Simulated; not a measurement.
The numbers below are computed, except where a source is named.
Species: U9+. Configuration: [Hg] 6p3.

Level of theory: scalar-relativistic Kohn-Sham, LB94 model potential, spin-polarised, spherical densities, finite nucleus; open shells are filled with parallel spins first (spin-orbit coupling, left out, can overturn this in heavy ions); Fermi nuclear charge, rms radius 5.8571 fm (a radial shooting solver on a logarithmic mesh with Libxc functionals).

Energy parts (eV):
part                   energy
kinetic             895243.08
electron-nucleus  -1915730.34
Hartree             272810.36
(The LB94 potential has no energy functional, so no total or exchange-correlation energy is given.)

Orbitals (lengths in bohr, moments of r in powers of bohr):
orbital  occ.  eigenvalue (eV)      <r^2>
1s up       1        -116410.2  0.0002612
1s down     1        -116410.2  0.0002612
2s up       1        -21901.08   0.003900
2s down     1        -21900.96   0.003900
2p up       3        -18237.22   0.003484
2p down     3        -18237.06   0.003484
3s up       1        -5641.000    0.02497
3s down     1        -5640.865    0.02498
3p up       3        -4623.537    0.02675
3p down     3        -4623.407    0.02675
3d up       5        -3736.270    0.02227
3d down     5        -3736.161    0.02227
4s up       1        -1540.024     0.1157
4s down     1        -1539.873     0.1157
4p up       3        -1208.605     0.1349
4p down     3        -1208.490     0.1349
4d up       5        -872.9691     0.1470
4d down     5        -872.8788     0.1470
4f up       7        -517.1951     0.1458
4f down     7        -517.0991     0.1458
5s up       1        -447.0715     0.4894
5s down     1        -446.8144     0.4904
5p up       3        -342.5916     0.6181
5p down     3        -342.5299     0.6208
5d up       5        -231.9735     0.8334
5d down     5        -232.3590     0.8387
5f up       0        -128.0073      1.473
5f down     0        -128.8047      1.460
6s up       1        -168.7897      2.004
6s down     1        -169.7873      1.975
6p up       3        -137.5071      2.645
6p down     0        -137.7797      2.594
7s up       0         -90.6564      6.204
7s down     0         -89.9318      6.229

The highest occupied level is 6p up at -137.51 eV. The configuration is held as typed, so some empty levels lie below it. Spin moment in Bohr magnetons: 3. Summed over all electrons, <r^2> = 29.99 bohr^2, which gives a Langevin (diamagnetic) susceptibility term of -23.7 x 10^-6 cm^3/mol. For comparison, the ionisation energy in NIST's Atomic Spectra Database is 129 eV (theoretical). In exact Kohn-Sham theory the highest level is minus the ionisation energy; the functional's error, spin-orbit coupling or QED terms that a run lacks, the filling of open shells and the uncertainty of a tabulated value can all part the two. The density falls to 0.001 e/bohr^3 at r = 2.86 bohr.

The calculation behind this took 0.34 s on one thread (processor not recorded).
